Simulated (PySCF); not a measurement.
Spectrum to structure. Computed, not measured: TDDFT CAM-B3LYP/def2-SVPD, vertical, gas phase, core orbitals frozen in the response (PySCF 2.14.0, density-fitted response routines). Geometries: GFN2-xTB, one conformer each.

```
state  E (eV)       f  main configurations (H = HOMO, L = LUMO)
   S1    6.64  0.0044                H-1→L (74%), H-1→L+1 (13%)
   S2    7.07   0.069                    H→L (55%), H→L+1 (31%)
   S3    7.36   0.341                    H→L+1 (50%), H→L (38%)
   S4    7.44   0.029   H-1→L+1 (62%), H-1→L (12%), H→L+1 (11%)
   S5    7.90   0.011   H→L+2 (32%), H-2→L (28%), H-2→L+1 (22%)
   S6    8.05  0.0019                  H→L+2 (52%), H-2→L (28%)
   S7    8.33  0.0067                H-2→L+1 (50%), H-2→L (28%)
   S8    8.58   0.066                             H-1→L+2 (68%)
```

Question: Which candidate is it?
A. `[H]/N=C\[SiH]([SiH3])[SiH3]`
B. `C=C/C=C/C`
C. `C=C[SiH2]O`

Answer: C. Its S1, at 6.64 eV, is the highest among the candidates; the nearest of the others has S1 at 5.89 eV. S1 is HOMO-1→LUMO (74%), HOMO-1→LUMO+1 (13%). Löwdin shares by element: HOMO carbon 70%, silicon 9%, hydrogen 5% or more (atoms not listed hold the other 15%); LUMO carbon 53%, silicon 16%, oxygen 6% (atoms not listed hold the other 24%). At the same level the other candidates give, for their lowest levels:
- `[H]/N=C\[SiH]([SiH3])[SiH3]`: 4.22 eV (f 0.001); 6.01 eV (f 0.003); 6.27 eV (f 0.012); 6.72 eV (f 0.096); 6.80 eV (f 0.095); T1 3.45 eV; HOMO -8.42, LUMO 0.03 eV
- `C=C/C=C/C`: 5.89 eV (f 0.831); 6.56 eV (f 0.001); 6.71 eV (f 0.001); 6.99 eV (f 0.016); 7.26 eV (f 0.001); T1 3.24 eV; HOMO -7.71, LUMO 0.52 eV

Shape of the structure used: `[CH2:1]=[CH:2][SiH2:3][OH:4]`: C1–C2–Si3–O4 5°, H–O4–Si3–C2 53°.
Triplets come from the Tamm–Dancoff approximation.

Cost: 3 timed runs behind this (TDDFT CAM-B3LYP/def2-SVPD; inputs of 10 to 14 atoms) took 9.3 to 29 s of wall time each, on one thread of Arm Neoverse V1 or Intel Xeon 6975P-C (where recorded). Some hosts were shared with other jobs, which can slow a run.
